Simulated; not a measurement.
Species: the gold ion Au3+. Configuration: [Xe] 4f14 5d8. Method: Dirac Kohn-Sham, PBEsol, spin-unpolarised, spherical densities, point nucleus; open shells fill j = l - 1/2 first; computed with a radial shooting solver on a logarithmic mesh with Libxc functionals.

Normalised radial functions P(r) = r R(r) (large component), r in bohr:

```
   r/bohr * 5s1/2, o 4f5/2, + 6s1/2 (the largest magnitude, 1.44, reaches the edge; | marks zero, & curves that meet)
  0.00135                             o+*
  0.00183                             o+*
  0.00246                             o+ *
 0.003334                             o+ *
 0.004519                             o+  *
 0.006075                             o + *
 0.008234                             o + *
  0.01107                             o+ *
    0.015                             o+*
  0.02033                             &
  0.02734                          * +o
  0.03705                       *   + o
  0.04981                       *   + |o
  0.06751                          * +| o
  0.09149                             |+ *o
    0.123                             |  +    &
   0.1667                             |  +   *     o
   0.2259                         * + |                    o
   0.3038                *       +    |                         o
   0.4117                     *    +  |                          o
   0.5535                             |   +    *             o
   0.7501                             |       +      o      *
    1.017                             | +     o            *
    1.367                     +       |  o        *
    1.852               +             |o  *
    2.511                +            o*
    3.375                      +      &
    4.574                           + &
     6.15                             &
    8.335                             &
```

5s1/2: eigenvalue -144.20 eV, 4 radial nodes at r = 0.0198, 0.0797, 0.207, 0.479 bohr, <r> = 0.925 bohr, 90 % of the charge inside 1.32 bohr. 4f5/2: eigenvalue -119.41 eV, 0 radial nodes, <r> = 0.495 bohr, 90 % of the charge inside 0.795 bohr. 6s1/2 (empty): eigenvalue -33.182 eV, 5 radial nodes at r = 0.0198, 0.0795, 0.205, 0.465, 1.10 bohr, <r> = 2.27 bohr, 90 % of the charge inside 3.25 bohr.

Cost: the run behind this needed 0.29 s on one thread (processor not recorded).
